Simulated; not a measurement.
Values are calculated unless marked as measured or tabulated.
All-electron atom: Ni+ in [Ne] 3s2 3p5 3d10 (not the ground configuration).

Code: a radial shooting solver on a logarithmic mesh with Libxc functionals. Model: scalar-relativistic Kohn-Sham, SCAN, spin-unpolarised, spherical densities, finite nucleus; meta-GGA in the generalised Kohn-Sham scheme; Fermi nuclear charge, rms radius 3.7757 fm.

Energy parts (Ry):
part                       energy
total                 -3036.64014
kinetic                3078.79854
electron-nucleus      -7280.42238
Hartree                1291.85711
exchange-correlation   -126.87342

Orbitals (lengths in bohr, moments of r in powers of bohr; <r^-3> diverges for s and p1/2):
1s: occ. 2; eigenvalue (Ry) -606.1897; <1/r> 28.09
2s: occ. 2; eigenvalue (Ry) -73.27570; <1/r> 6.091
2p: occ. 6; eigenvalue (Ry) -62.98010; <1/r> 5.963; <r^-3> 626.2
3s: occ. 2; eigenvalue (Ry) -8.75813; <1/r> 1.910
3p: occ. 5; eigenvalue (Ry) -5.73623; <1/r> 1.758; <r^-3> 78.10
3d: occ. 10; eigenvalue (Ry) -1.00910; <1/r> 1.326; <r^-3> 6.602

The highest occupied level is 3d at -13.730 eV. Summed over all electrons, <r^2> = 20.24 bohr^2, which gives a Langevin (diamagnetic) susceptibility term of -16 x 10^-6 cm^3/mol. The density falls to 0.001 e/bohr^3 at r = 3.34 bohr.

Run time: the run behind this took 0.11 s of wall time on one thread (processor not recorded).
